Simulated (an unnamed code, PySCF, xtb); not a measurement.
Energy difference 4 R1 + R2 → P1, each structure at its B3LYP-D3(BJ)/def2-TZVP stationary point, reached from a drawn start (curvature not checked).
P1, ClH9O4 (SMILES O.O.O.[Cl-].[OH3+]) (charge 0, multiplicity 1, Z-matrix in Å and degrees):
```
O
H 1 1.0278
H 1 1.0311 2 104.61
H 1 1.0363 2 103.52 3 -108.77
O 4 1.5165 1 164.55 2 62.50
H 5 0.9631 4 120.31 1 -124.06
H 5 0.9956 6 106.89 4 -112.89
O 3 1.5269 1 164.09 2 -66.48
H 8 0.9623 3 124.39 1 133.51
H 8 0.9963 9 107.55 3 116.16
O 2 1.5378 1 163.32 3 72.29
H 11 0.9623 2 124.47 1 -140.14
H 11 0.9980 12 107.51 2 -115.40
Cl 13 2.0555 11 159.59 12 135.34
```
R1, H2O (SMILES O) (charge 0, multiplicity 1):
```
atom   x (Å)    y (Å)    z (Å)
----  ------  -------  -------
O     0.0000   0.0000   0.3896
H     0.0000   0.7650  -0.1949
H     0.0000  -0.7650  -0.1949
```
R2, HCl (SMILES Cl) (charge 0, multiplicity 1, Z-matrix in Å and degrees):
```
Cl
H 1 1.2820
```

```tsv
level	reaction energy (kcal/mol)
GFN1-xTB	-29.17
GFN2-xTB	-34.25
HF/aug-cc-pV(D+d)Z	-15.04
HF/aug-cc-pV(T+d)Z	-13.92
HF/aug-cc-pV(Q+d)Z	-13.25
SVWN5/def2-TZVPPD	-73.22
PBE/def2-TZVPPD	-40.78
PBE-D3(BJ)/def2-TZVPPD	-45.35
PBE-D4/def2-TZVPPD	-44.80
BLYP/def2-TZVPPD	-30.27
BLYP-D3(BJ)/def2-TZVPPD	-39.20
BLYP-D4/def2-TZVPPD	-38.60
revPBE/def2-TZVPPD	-25.99
revPBE-D3(BJ)/def2-TZVPPD	-36.73
r2SCAN/def2-TZVPPD	-42.50
r2SCAN-D3(BJ)/def2-TZVPPD	-43.99
r2SCAN-D4/def2-TZVPPD	-43.69
B97M-V/def2-TZVPPD	-35.07
B3LYP/def2-TZVPPD	-32.47
B3LYP-D4/def2-TZVPPD	-38.69
PBE0/def2-TZVPPD	-38.54
PBE0-D3(BJ)/def2-TZVPPD	-42.56
PBE0-D4/def2-TZVPPD	-42.04
BHLYP-D3(BJ)/def2-TZVPPD	-38.02
BHLYP-D4/def2-TZVPPD	-37.01
M06-2X/def2-TZVPPD	-40.49
CAM-B3LYP/def2-TZVPPD	-37.99
CAM-B3LYP-D3(BJ)/def2-TZVPPD	-41.58
CAM-B3LYP-D4/def2-TZVPPD	-41.54
wB97X-V/def2-TZVPPD	-36.54
wB97M-V/def2-TZVPPD	-36.79
B2PLYP/def2-TZVPPD	-33.83
B2PLYP-D3(BJ)/def2-TZVPPD	-37.19
B2PLYP-D4/def2-TZVPPD	-36.72
MP2/aug-cc-pV(D+d)Z	-37.38
MP2/aug-cc-pV(Q+d)Z	-37.89
SCS-MP2/aug-cc-pV(D+d)Z	-31.13
SCS-MP2/aug-cc-pV(T+d)Z	-31.44
CCSD/aug-cc-pV(D+d)Z	-30.89
CCSD(T)/aug-cc-pV(D+d)Z	-34.50
```

P less R. No zero-point or thermal terms. One arrangement of each flexible species, with no search for the lowest. No counterpoise correction.

Cores are frozen in the correlated methods.

Run with the unnamed code (Gaussian orbitals); PySCF for M06-2X and the D3/D4 terms; xtb for the GFN methods. All values are computed, each at the level named.

The unnamed code is an electronic-structure program.
